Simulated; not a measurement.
`CC1BC1` + H₂O → `OC1BC1` + CH₄ at 500 K and 1 bar (formal hydrolysis of a C–C bond).

Isolated molecules relaxed with PBE0-D4/def2-TZVP; ΔE leaves out vibrations. CBS: MP2 limit from def2 TZ/QZ plus the TZ coupled-cluster correction, frozen cores. This one scheme is used for every species. Each species was taken in one conformer, which may not be the lowest.

```
 species  CCSD(T)/CBS energy (Eh)  H − E (kJ/mol)  S (J/(mol·K))
`CC1BC1`               -143.10234           278.5          345.8
     H₂O                -76.37941            73.2          206.3
`OC1BC1`               -178.99893           213.8          334.9
     CH₄                -40.46206           135.6          206.8
```

H − E and S are ideal-gas, rigid-rotor, harmonic terms from PBE0-D4/def2-TZVP, for one conformer and one mirror image of each species. 1 Eh = 2625.50 kJ/mol, R = 8.31446 J/(mol·K).

Q: By hand: ΔE, ΔH, ΔS and ΔG.

A: ΔE = (-178.99893) + (-40.46206) − (-143.10234) − (-76.37941) = 0.02076 Eh = 54.5 kJ/mol. Δ(H − E) = 213.8 + 135.6 − 278.5 − 73.2 = -2.3, so ΔH = 52.2 kJ/mol. ΔS = 334.9 + 206.8 − 345.8 − 206.3 = -10.4 J/(mol·K). ΔG = 52.2 − 500 × (-10.4)/1000 = 57.4 kJ/mol.

Q: By hand: the equilibrium constant, and the temperature at which ΔG would vanish if ΔH and ΔS stayed fixed.

A: log₁₀ K = −ΔG/(RT ln 10) = -6.0. ΔH and −TΔS have one sign here, so there is no such temperature.

The number of gas molecules stays the same, so ΔS is small and ΔH decides. A doubt of 5 kJ/mol in ΔE shifts log₁₀ K by 0.5 here. Other conformers and mirror images would add mixing entropy, several J/(mol·K) or more a flexible species. These are equilibria of isolated gas molecules and say nothing of rates. Largest T1 diagnostic: 0.011 (customary marks: 0.02 for closed shells, 0.045 for open ones).

ΔS is within the doubt of such terms, so its sign, and with it that verdict, could turn.

Wall-clock times of runs on species here (3 to 11 atoms): PBE0-D4/def2-TZVP relaxation (4 runs), 0.8 to 46 s each; PBE0-D4/def2-TZVP vibrational analysis (4 runs), 0.8 s to 4 min each. They ran on 2 threads of Arm Neoverse N1 or Arm Neoverse V1 (where recorded). Some hosts were shared, so the times are rough. The program was a development build.
